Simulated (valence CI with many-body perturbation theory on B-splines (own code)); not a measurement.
## Level structure of Es²⁸⁺

Computed by valence CI with perturbative core correlation (CI+MBPT): three valence electrons over a frozen Dirac-Fock core [Xe] 4f14, a basis of 7 s, 7 p, 8 d, 6 f, 4 g, 1 h functions for each j, with the one-electron correlation potential Σ1 (screened to all orders), the two-electron term Σ2, the three-electron term Σ3, Breit, model QED; selected single and double excitations, second order for the rest, scaled by the run's own slope (own B-spline code, finite nucleus).

The last digits are not significant, and no measured levels were compared; by estimate large intervals hold to a few tenths of a per cent, small ones and those within an open d or f shell to about a per cent. Only levels of the ground parity were solved; by the run's estimate the other parity begins above the list, which can be wrong where configurations are misplaced.

Levels 1 to 19 of 19, with energies above the lowest level, (5d3/2^3) J=3/2. "Leading %" is the weight of the configuration and term that name the level; weights of strongly mixed levels are sums over their largest components and can fall short, so below about 35 % the name and the second component can differ from the true leading terms, or belong to a minority configuration. In the jj column 3d3/2^4 stands for four electrons in 3d with j = 3/2.

```csv
No.,Configuration,Term,J,E (cm⁻¹),Leading %,Second component,Leading jj
1,5d3,4F,3/2,0,45,39 % 5d3 2D,5d3/2^3 (98 %)
2,5d3,4F,5/2,126960,82,16 % 5d3 2D,5d3/2^2 5d5/2 (99 %)
3,5d3,4P,3/2,138500,39,32 % 5d3 4F,5d3/2^2 5d5/2 (99 %)
4,5d3,2G,7/2,148680,49,32 % 5d3 4F,5d3/2^2 5d5/2 (97 %)
5,5d3,2H,9/2,149480,47,41 % 5d3 2G,5d3/2^2 5d5/2 (99 %)
6,5d3,4P,1/2,149590,58,42 % 5d3 2P,5d3/2^2 5d5/2 (100 %)
7,5d3,2D,5/2,195600,44,32 % 5d3 4P,5d3/2^2 5d5/2 (96 %)
8,5d3,4F,7/2,272930,67,30 % 5d3 2G,5d3/2 5d5/2^2 (99 %)
9,5d3,4F,9/2,283320,50,41 % 5d3 2H,5d3/2 5d5/2^2 (98 %)
10,5d3,4P,3/2,291480,40,38 % 5d3 2D,5d3/2 5d5/2^2 (99 %)
11,5d3,2P,1/2,297400,58,42 % 5d3 4P,5d3/2 5d5/2^2 (100 %)
12,5d3,4P,5/2,299600,42,34 % 5d3 2D,5d3/2 5d5/2^2 (96 %)
13,5d3,2H,11/2,303180,100,,5d3/2 5d5/2^2 (100 %)
14,5d3,2D,5/2,318040,46,41 % 5d3 2F,5d3/2 5d5/2^2 (98 %)
15,5d3,2F,7/2,319580,78,20 % 5d3 2G,5d3/2 5d5/2^2 (99 %)
16,5d3,2D,3/2,358940,80,16 % 5d3 2P,5d3/2 5d5/2^2 (96 %)
17,5d3,2G,9/2,428680,50,38 % 5d3 4F,5d5/2^3 (99 %)
18,5d3,2D,3/2,454420,42,42 % 5d3 2P,5d5/2^3 (97 %)
19,5d3,2D,5/2,475880,60,22 % 5d3 2F,5d5/2^3 (97 %)
```

The ionisation energy to 5d2 3F_2 of the next ion comes out as 825.68 eV (NIST: 824 ± 4 eV (theoretical)). All 19 levels together are meant to be complete up to 494930 cm⁻¹.

Cost: the run behind this took 60 s (wall time) on one thread of Arm Neoverse V1. The host was shared with other jobs.
